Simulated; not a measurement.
Ideal-gas functions of `[Cl][SnH2][Cl]` at 600 K and 1 bar, from a frequency run at PBE0-D4/def2-TZVP.

Molar mass 191.63 g/mol, point group C2v (symmetry number 2), electronic degeneracy 1, moments of inertia 93.314, 248.557, 333.306 u Å². Harmonic wavenumbers (cm⁻¹, unscaled): 114, 379, 382, 422, 509, 639, 673, 1984, 1998.

Use S(trans) = R[1.5 ln M + 2.5 ln T − 1.1517]; rotational temperatures θ = 24.2544 K / I; S(rot) = R[ln(√π/σ · √(T³/θAθBθC)) + 1.5]; for each mode x = 1.438777 ν̃/T, S = R[x/(eˣ − 1) − ln(1 − e⁻ˣ)] and H = RT x/(eˣ − 1); 1 cm⁻¹ = 0.0119627 kJ/mol; R = 8.31446 J/(mol·K).

Problem. By hand: the entropy, in J/(mol·K).

Solution. Translation 188.9. Rotation: θ = 0.2599, 0.0976, 0.0728 K, giving 117.4. Vibration, mode by mode: 19.12, 9.39, 9.33, 8.56, 7.15, 5.53, 5.18, 0.41, 0.40, in all 65.1. Electronic 0.0. Sum 371.4 J/(mol·K).

Problem. By hand: H − E and G − E in kJ/mol, counted from the electronic energy.

Solution. Zero-point energy ½ × 7100 × 0.0119627 = 42.5; thermal vibration 20.4; translation, rotation and pV give 4 RT = 20.0. H − E = 82.9 kJ/mol, and G − E = 82.9 − 600 × 371.4/1000 = -139.9 kJ/mol.

Vibration gives 18 % of the entropy, 19.1 J/(mol·K) of it from the mode under 150 cm⁻¹: soft modes count most, and the harmonic formula is weakest for them.

Wall-clock times of runs on this molecule (5 atoms): PBE0-D4/def2-TZVP relaxation, 11 s; PBE0-D4/def2-TZVP vibrational analysis, 22 s. They ran on 2 threads (processor not recorded). The program was a development build.
